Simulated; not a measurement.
Input:

Input:
```yaml
crystal:
  periodic: [false, false, false]
  atoms:
    - {symbol: Hg, position_ang: [-0.00000000, -0.00000000, -1.43698630]}
    - {symbol: Hg, position_ang: [0.00000000, 0.00000000, 1.43698630]}
basis:
  gaussian:
    orbitals: def2-TZVP
hamiltonian:
  xc: {name: SVWN5}
total_charge: 1
magnetization: {spin_polarized: true, initial_magnetization: 1}
relax: {f_tol: 0.003, max_steps: 100}
```

Task: Predict the final energy.

Result: -306.28283 Eh (SVWN5/def2-TZVP). The basis has 86 functions.

The spin state was set by rule; other spins were not relaxed.
